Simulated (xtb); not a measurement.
Here is a job for xtb.
```
$ xtb mol.xyz --gfn 1 --chrg 1 --gbsa toluene --json

# file mol.xyz
16

C     -2.24999774     0.05680657     0.65719871
C     -0.91957854    -0.60356075     0.37784443
O     -0.19265742     0.21989691    -0.60105836
C      1.21783078    -0.12448274    -0.83262314
C      2.12931606     0.36425592     0.26931634
H     -2.83191991    -0.57923587     1.31812288
H     -2.81664561     0.19265522    -0.26038291
H     -2.12287966     1.01913361     1.14906141
H     -0.32607304    -0.71148858     1.28845385
H     -1.04972636    -1.57822269    -0.09606423
H     -0.23940378     1.15398591    -0.30044584
H      1.25496917    -1.20880613    -0.94553522
H      1.46722061     0.34136857    -1.78909689
H      1.91935754    -0.11527906     1.22209943
H      3.15539598     0.12414714     0.00457424
H      2.06554098     1.44445251     0.38726227
```

**Question.** What is the computed HOMO-LUMO gap (GFN1-xTB with GBSA(toluene) run with xtb)?

**Answer.** 8.62 eV

**Question.** Predict the total energy from GFN1-xTB with GBSA(toluene).

**Answer.** -18.6821 Eh

**Question.** Predict the Mulliken partial charges in atom order from GFN1-xTB with GBSA(toluene).

**Answer.** C1 -0.10, C2 0.18, O3 -0.33, C4 0.18, C5 -0.11, H6 0.08, H7 0.07, H8 0.06, H9 0.07, H10 0.08, H11 0.43, H12 0.08, H13 0.09, H14 0.07, H15 0.09, H16 0.07
